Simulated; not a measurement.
Question: Coulomb parameter of the 4f shell of the praseodymium ion Pr+ in the model configuration [Xe] 4f2.5 6s1.5, as a second difference U = [E(n + 0.25) + E(n - 0.25) - 2 E(n)] / (0.25)^2 with all orbitals relaxed. "Bare": the charge of the atom changes with n. "Screened": the 6s shell takes up the change at fixed total charge, which measures U(4f,4f) + U(6s,6s) - 2 U(4f,6s). Method: scalar-relativistic Kohn-Sham, r2SCAN, spin-unpolarised, spherical densities, finite nucleus; meta-GGA in the generalised Kohn-Sham scheme; Fermi nuclear charge, rms radius 4.8919 fm; computed with a radial shooting solver on a logarithmic mesh with Libxc functionals. Estimate both.

Answer: U(bare) = 14.151 eV, U(screened by 6s) = 5.989 eV, against the Slater integral F0(4f,4f) = 23.523 eV with frozen orbitals.

Run times: 5 timed runs behind this took 0.12 to 0.14 s of wall time each (median 0.12 s), on one thread (processor not recorded).
